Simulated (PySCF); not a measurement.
## Ionisation energy of Rn⁶⁵⁺ by level of theory

Rn⁶⁵⁺ [Ar] 3d3 (4F) → Rn⁶⁶⁺ [Ar] 3d2 (3F), as a difference of total energies. All numbers are calculated (PySCF 2.14, the non-relativistic Hamiltonian (point nucleus), in an even-tempered Gaussian basis (16 s from 19 bohr⁻², ratio 2.5; 10 p from 25 bohr⁻², ratio 2.5; 7 d from 25 bohr⁻², ratio 2.5; 4 f from 90 bohr⁻², ratio 2.7; 3 g from 130 bohr⁻², ratio 2.7)). Correlated levels: outer shells: [Ne] frozen; virtual orbitals above 40 to 60 times the deepest correlated orbital energy dropped. The calculations carry no spin-orbit coupling.

```json
{"method": "UHF", "ionisation energy (eV)": "7327.3"}
{"method": "LDA", "ionisation energy (eV)": "7325.1"}
{"method": "PBE", "ionisation energy (eV)": "7325.5"}
{"method": "PBE0", "ionisation energy (eV)": "7326.4"}
{"method": "r2SCAN", "ionisation energy (eV)": "7328.4"}
{"method": "BP86", "ionisation energy (eV)": "7326.0"}
{"method": "M06-L", "ionisation energy (eV)": "7330.3"}
{"method": "MP2 (outer shells)", "ionisation energy (eV)": "7326.4"}
{"method": "SCS-MP2 (outer shells)", "ionisation energy (eV)": "7326.0"}
```

Spin-orbit coupling is strong in these open shells (close to jj coupling). The scalar numbers leave it out and a first-order estimate fails, so it can dominate the gap to the real levels.

The gap to the reference is mostly relativistic.

For comparison: 7450 ± 30 eV (theoretical estimate listed by NIST; NIST Atomic Spectra Database, ionization energies).
